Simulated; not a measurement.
Reactions of `B[SiH2][CH2][GeH3]`.

Program: an electronic-structure code. Geometries: PBE0-D4/def2-TZVP. ΔE: electronic, gas phase. CBS: MP2 limit from def2 TZ/QZ plus the TZ coupled-cluster correction, frozen cores. This one scheme is used for every species. Double bonds are as drawn, so ΔE can hold a change between cis and trans. Functionals use def2-TZVPP. def2 core potentials past Kr. For Ge, In, Se outer-core shells are correlated without core-valence functions, which leaves a few kJ/mol of doubt a bond. Scalar relativity is left out up to krypton. One conformer a species, not always the lowest.

```tsv
reaction	ωB97M-V (kcal/mol)	PBE-D4 (kcal/mol)	CCSD(T)/CBS(def2) (kcal/mol)
`B[SiH2][CH2][GeH3]` + `O/C=C/BF` → `B[SiH2]/C=C/O` + `FB[CH2][GeH3]`	5.0	0.2	6.6
`B[SiH2][CH2][GeH3]` + `C[CH2][InH2]` → `B[SiH2][CH2][InH2]` + `C[CH2][GeH3]`	-4.0	-4.0	-4.9
`B[SiH2][CH2][GeH3]` + `CC(C)=CCl` → `B/C(C)=C/Cl` + `C[SiH2][CH2][GeH3]`	-22.1	-21.1	-20.9
`B[SiH2][CH2][GeH3]` + H₂O → `B[SiH2]O` + `[CH3][GeH3]`	-19.8	-17.7	-18.3
`B[SiH2][CH2][GeH3]` + `[SiH3]SS` → `S[S][GeH3]` + `B[SiH2]C[SiH3]`	-0.9	-1.2	0.2
`B[SiH2][CH2][GeH3]` + H₂S → `[SH][GeH3]` + `B[SiH2]C`	-12.9	-13.5	-11.6
`B[SiH2][CH2][GeH3]` + `[SiH3][SeH]` → `[SiH3][Se][GeH3]` + `B[SiH2]C`	-17.4	-18.1	-16.8
```

Largest T1 diagnostic: 0.014, for `O/C=C/BF`.

Wall times of runs on species here: PBE0-D4/def2-TZVP vibrational analysis (14 runs), 0.8 s to 3.4 min each. They ran on 2 to 4 threads of various AMD EPYC, Arm Neoverse and Intel Xeon processors (where recorded). Some shared hosts; development build.
